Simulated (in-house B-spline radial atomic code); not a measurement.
**RPA and G0W0 on r2SCAN0: Sg VII (Sg6+)**

Configuration [Rn] 5f14, mean-field start r2SCAN0. Computed with a B-spline radial code for spherical atoms: all electrons, scalar-relativistic (spin-free one-electron X2C), finite nucleus, each spin shell either full or empty, empty states to l = 9 with an (l + 1/2)⁻⁴ tail; G0W0 by contour deformation at full frequency.

Without the two-electron picture change, the correlation of inner shells comes somewhat too large for so heavy an element.

Command:
```bash
python run_gw.py task.json out
```
Settings (radii: box in bohr, nucleus in fm):
```
Z                        106
electrons                100
configuration            [Rn] 5f14
hamiltonian              x2c
method                   r2scan0
lmax                     9
rms_radius               5.96664
spin_polarised           False
box_radius               9.29
intervals                66
```

Cost of the run: 7.7 s on 1 thread of Arm Neoverse N1, on a shared host.

Energies (hartree):

```tsv
term	value
mean-field total	-40523.19654
Hartree-Fock functional on these orbitals	-40513.04005
direct second order	-10.946
second-order exchange	2.6341
SOSEX correction	2.4961
```

(1) What is the RPA correlation energy, and what remains with SOSEX?

Quasi-particle levels (eV):

```tsv
level	occupied	mean field	Σx - vxc	Σc	QP weight	G0W0
5f	yes	-102.31	-8.27	?	?	?
6p	yes	-111.39	-5.37	-0.97	0.969	-117.73
6d	no	-62.09	5.38	-1.66	0.979	-58.37
```

G0W0 = mean field + (Σx - vxc) + Σc, with Σc (partial-wave tail included) taken at the quasi-particle energy. Only the outer levels were computed. Levels of low weight are left out.

(2) Where does G0W0 put 5f?

Results:

(1) RPA gives -9.6913 hartree (-2.64 eV per electron); RPA + SOSEX gives -7.1951, and the second-order doubles -8.3115 hartree (no singles). SOSEX takes back 26 % of the RPA value.

(2) At -109.60 eV, with Σc = 0.98 eV and a quasi-particle weight of 0.956. The tabulated removal energy is 109 ± 2 eV (NIST, tabulated theory); the calculation leaves out spin-orbit coupling, Breit and QED terms, and what these don't explain is the method's own error.
